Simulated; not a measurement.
Relaxation of a periodic cell of 21 atoms, H12CO8 (contents 6 H2O + 1 CO2, density as packed 1.03 g/cm³ with natural masses), to a largest force component of 0.3 eV/Å in at most 15 steps.

Computed with an electronic-structure code, DFT PBE-D3(BJ), scalar-relativistic, plane waves, PAW. Settings: cutoff 420 eV, k mesh 1x1x1, fermi-dirac smearing 0.02 eV, no spin polarisation.

```xyz
21
Lattice="6.2658 0.0000 0.0000 0.0000 6.2658 0.0000 0.0000 0.0000 6.2658" Properties=species:S:1:pos:R:3
O 1.004 0.639 2.862
H 1.405 1.078 3.627
H 1.695 0.035 2.551
O 4.144 0.752 2.064
H 4.991 0.486 1.676
H 4.180 0.402 2.967
O 0.349 3.738 5.431
H 0.889 4.531 5.565
H 0.993 3.054 5.196
O 4.407 4.783 0.570
H 3.622 5.135 1.017
H 4.082 4.524 -0.304
O 0.300 2.014 0.830
H 1.193 2.247 1.122
H 0.274 1.048 0.902
O 5.220 3.540 3.420
H 5.035 3.533 2.469
H 6.156 3.783 3.475
C 3.744 1.453 5.948
O 4.488 0.721 5.400
O 3.001 2.185 6.496
```

**Question.** Where does it end, and by what steps?

**Answer.** The run ended unconverged. Limits of this set-up: coarse k mesh. After 14 steps the energy has fallen by 3.346 eV; H5 moved furthest, 1.76 Å.

| step | energy less start (eV) | largest force component (eV/Å) | accepted |
| --- | --- | --- | --- |
| 0 | 0.0000 | 1.033 | yes |
| 1 | -0.9158 | 1.181 | yes |
| 2 | -1.3531 | 2.197 | yes |
| 3 | -1.7691 | 2.283 | yes |
| 4 | -2.0861 | 1.234 | yes |
| 5 | -2.2814 | 0.775 | yes |
| 6 | -2.4641 | 0.658 | yes |
| 7 | -2.6267 | 0.523 | yes |
| 8 | -2.8820 | 0.427 | yes |
| 9 | -3.0311 | 0.578 | yes |
| 10 | -3.1332 | 0.374 | yes |
| 11 | -3.2030 | 0.564 | yes |
| 12 | -3.2491 | 1.134 | yes |
| 13 | -3.3195 | 0.564 | yes |
| 14 | -3.3456 | 1.051 | yes |

```xyz
21
Lattice="6.2658 0.0000 0.0000 0.0000 6.2658 0.0000 0.0000 0.0000 6.2658" Properties=species:S:1:pos:R:3
O 1.323 0.130 3.901
H 0.623 0.799 3.838
H 1.884 0.271 3.098
O 3.364 0.519 2.051
H 3.509 1.425 1.693
H 3.995 0.491 2.805
O 0.388 4.132 5.103
H 0.840 4.910 4.675
H 1.069 3.587 5.535
O 5.365 4.972 1.196
H 4.481 5.445 1.113
H 5.574 4.662 0.267
O 0.166 1.546 0.720
H -0.086 1.939 1.592
H 0.108 0.582 0.883
O 5.403 2.872 2.962
H 5.312 3.638 2.331
H 5.873 3.270 3.737
C 4.002 1.506 5.255
O 4.506 0.574 4.751
O 3.475 2.410 5.776
```

The run took 25 s on 1 thread of Arm Neoverse V1, on a shared host, peak memory 0.33 GiB.
